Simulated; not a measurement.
Reactions of `C#CCC(C)=O`.

Calculated with an electronic-structure code (gas phase, PBE0-D4/def2-TZVP geometries, no zero-point term in ΔE). CCSD(T)/CBS adds triple-zeta CCSD(T) − MP2 to the extrapolated MP2 energy (def2 sets, frozen cores). This one scheme is used for every species, atoms too. DFT in def2-TZVPP. No spin–orbit coupling; open shells (•) take unrestricted orbitals. Spin–orbit coupling would lower the free atoms: a little for C, O. Each species was taken in one conformer, which may not be the lowest.

| reaction | CCSD(T)/CBS(def2) (eV) |
| --- | --- |
| `C#CCC(C)=O` + `CCC=O` → `CCC(=O)CC(C)=O` + `C#C` | -0.19 |
| `C#CCC(C)=O` + `C#[C][AlH2]` → `C#CC#[C][AlH2]` + `CC(C)=O` | -0.36 |
| `C#CCC(C)=O` + `C=CC(=O)O` → `C#CCOC(=O)C=C` + `CC=O` | ? |
| `C#CCC(C)=O` + `OCF` → `C#CCOCF` + `CC=O` | ? |
| `C#CCC(C)=O` → 5 C• + 6 H• + O• | 54.65 |
| `C#CCC(C)=O` → `CC(C)=C=C=O` | 0.02 |
| `C#CCC(C)=O` + H₂ → `CC(C)=O` + `C#C` | -0.48 |
| `C#CCC(C)=O` + CH₃NH₂ → `C#CNC` + `CC(C)=O` | 0.23 |
| `C#CCC(C)=O` + `C=O` → `CC(=O)C=O` + `C#CC` | ? |
| `C#CCC(C)=O` + H₂O → `C#CCC(=O)O` + CH₄ | -0.39 |

Problem. Fill in the missing values. (Estimate.)

Solution. Computed: `C#CCC(C)=O` + `C=CC(=O)O` → `C#CCOC(=O)C=C` + `CC=O`: +0.76 eV; `C#CCC(C)=O` + `OCF` → `C#CCOCF` + `CC=O`: +0.71 eV; `C#CCC(C)=O` + `C=O` → `CC(=O)C=O` + `C#CC`: -0.20 eV.

Largest T1 diagnostic: 0.016, for `CC(C)=C=C=O`.

Wall times of runs on species here (2 to 18 atoms): PBE0-D4/def2-TZVPP single point (22 runs), 0.05 to 7.5 s each on 2 to 4 threads, plus one NVIDIA H100 GPU for 2 of the runs; PBE0-D4/def2-TZVP vibrational analysis (18 runs), 0.15 s to 3.7 min each on 2 to 4 threads. They ran on various AMD EPYC, Arm Neoverse and Intel Xeon processors (where recorded). Some hosts and some GPUs were shared, and the program was a development build.
